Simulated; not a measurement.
The numbers below are computed, except where a source is named.
S+, 15 electrons, occupied as [He] 2s2 2p5 3s2 3p3 4f1 (not the ground configuration).

Level of theory: non-relativistic Kohn-Sham, BLYP, spin-polarised, spherical densities, point nucleus; open shells are filled with parallel spins first (a radial shooting solver on a logarithmic mesh with Libxc functionals).

Energy parts (hartree):
total: -391.07166
kinetic: 390.65828
electron-nucleus: -912.87952
Hartree: 155.26393
exchange-correlation: -24.11435

Orbitals (lengths in bohr, moments of r in powers of bohr):
orbital  occ.  eigenvalue (hartree)      <r^4>    <r^2>
1s up       1             -90.37173  0.0004166  0.01272
1s down     1             -90.27365  0.0004149  0.01270
2s up       1              -9.41748     0.1225   0.2616
2s down     1              -9.25995     0.1242   0.2636
2p up       3              -7.52827     0.1076   0.2257
2p down     2              -7.34345     0.1102   0.2287
3s up       1              -1.49819      10.12    2.528
3s down     1              -1.35763      11.30    2.640
3p up       3              -1.05974      15.50    3.047
3p down     0              -0.92913      18.98    3.313
4f up       1              -0.08987       9832    82.40

The highest occupied level is 4f up at -2.445 eV. The configuration is held as typed, so some empty levels lie below it. The electron density at the nucleus is 2693 e/bohr^3. Virial ratio -V/T = 2.00106.

Cost: the calculation behind this took 0.22 s (wall time) on one thread (processor not recorded).
